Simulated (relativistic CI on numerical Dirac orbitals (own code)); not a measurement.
**Radial parameters of Am69+**

Computed by Dirac-Coulomb-Breit CI, orbitals from a KLI potential per configuration, model QED (radiative potential, 1s self-energy scaled to tabulated hydrogen-like ionisation energies), unscaled Slater integrals (own radial code, finite nucleus).

Slater integrals F^k, G^k are unscaled and averaged over j, outside the closed core [Ne]; ζ comes from projecting the Hamiltonian with its Breit term on Σ l·s of the shell.

- 3s²3p⁶3d⁸: F^2(3d,3d) = 803940, F^4(3d,3d) = 518950, ζ(3d) = 720310 cm⁻¹; <r>(3d) = 0.1268, <r^2>(3d) = 0.01864 (bohr units).
- 3s²3p⁵3d⁹: ζ(3p) = 5.98e+06, F^2(3p,3d) = 702130, G^1(3p,3d) = 751280, G^3(3p,3d) = 498850, ζ(3d) = 716400 cm⁻¹; <r>(3p) = 0.1389, <r^2>(3p) = 0.02253, <r>(3d) = 0.1269, <r^2>(3d) = 0.01868 (bohr units).
- 3s²3p⁴3d¹⁰: F^2(3p,3p) = 691070, ζ(3p) = 5.9791e+06 cm⁻¹; <r>(3p) = 0.139, <r^2>(3p) = 0.02255 (bohr units).

(1) Give the Racah parameters of the d shell in 3s²3p⁶3d⁸.

Averages of the first 10 configurations, taken without configuration mixing, which lowers the lowest level and can move excited configurations by several eV; other configurations of the list can lie among them:

```
Configuration  Parity  States  Average energy above the lowest level (eV)
    3s²3p⁶3d⁸    even      45                                       187.7
    3s²3p⁵3d⁹     odd      60                                      1214.1
   3s²3p⁴3d¹⁰    even      15                                      2251.9
     3s3p⁶3d⁹    even      20                                      2316.5
      3p⁶3d¹⁰    even       1                                      4460.5
    3s3p⁵3d¹⁰     odd      12                                      3340.5
  3s²3p⁶3d⁷4s    even     240                                      3305.8
  3s²3p⁶3d⁷4p     odd     720                                      3725.5
  3s²3p⁴3d⁹4s    even     300                                      5345.4
  3s²3p⁶3d⁷4d    even    1200                                      4118.1
```

Results:

(1) B = F²/49 − 5F⁴/441 = 10523 cm⁻¹ and C = 35F⁴/441 = 41187 cm⁻¹.

The run behind this took 0.7 s (wall time) on one thread (processor not recorded).
